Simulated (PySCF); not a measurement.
These compounds are isomers of formula C$_{8}$H$_{14}$N$_{2}$.

A. `CCc1cnn(CC)c1C`
B. SMILES C1(C)=C(C(C)C)N(C)N=C1
C. SMILES C=CN(CC)/N=C\C1CC1

Spectrum 1. 1H NMR (300 MHz, computed): δ 7.32 (s, 1H), 4.13 (q, 2H), 2.50 (q, 2H), 2.30 (s, 3H), 1.29 (t, 3H), 1.08 (t, 3H). 13C{1H} NMR (computed): δ 141.5 (CH), 135.8 (C), 127.3 (C), 47.0 (CH2), 22.3 (CH2), 21.3 (CH3), 18.5 (CH3), 10.6 (CH3).

Spectrum 2. 1H NMR (300 MHz, computed): δ 6.89 (m, 1H), 5.75 (d, 1H), 3.99 (m, 1H), 3.85 (q, 2H), 3.85 (m, 1H), 1.87 (m, 1H), 1.35 (t, 3H), 0.82 (m, 2H), 0.44 (m, 2H). 13C{1H} NMR (computed): δ 151.5 (CH), 131.5 (CH), 82.8 (CH2), 43.7 (CH2), 13.7 (CH3), 12.3 (CH), 9.5 (CH2).

Spectrum 3. 1H NMR (300 MHz, computed): δ 7.19 (s, 1H), 3.92 (s, 3H), 2.93 (sept, 1H), 2.27 (s, 3H), 1.34 (d, 6H). 13C{1H} NMR (computed): δ 146.5 (C), 143.0 (CH), 118.0 (C), 38.5 (CH3), 30.7 (CH), 22.6 (CH3), 13.0 (CH3).

[PySCF 2.14: coordinates at the GFN2-xTB level; shielding tensors at PBE0/pcSseg-1 (GIAO); single conformer; gas phase; fast rotation and ring inversion assumed for equivalent nuclei; relativity neglected]

Referencing at the same level of theory: 1H and 13C against TMS. Where no couplings were computed, multiplicities follow the n + 1 count of equivalent neighbours, and m marks all less simple cases (inequivalent or close neighbours, rings, F or P nearby). Shifts are as computed. Against solution values, carbons near 30 ppm lie about +3 ppm off and those near 130 ppm about +5 ppm. Of 1211 compounds with measured shifts, 218 miss one by over three times the rms of a fit or turn the order of signals round; such compounds aren't used in these exercises.

Which spectrum belongs to which compound?

Results:

1–A, 2–C, 3–B.

- Spectrum 1 (A): 8 13C signals; δC 141.5 is an aromatic CH next to a ring nitrogen; δC 47.0 is an sp3 CH2 bonded to N.
- Spectrum 2 (C): 7 13C signals; δC 151.5 is an alkene carbon bearing nitrogen; δC 82.8 is a β carbon of an enol-ether or enamine type C=C.
- Spectrum 3 (B): 7 13C signals; δC 143.0 is an aromatic CH next to a ring nitrogen; δC 38.5 is a methyl carbon bonded to N.

Time and hardware: 3 timed runs behind this (PBE0/pcSseg-1 NMR shielding; inputs of 24 atoms) took 68 s to 2.4 min of wall time each, on one thread (processor not recorded).
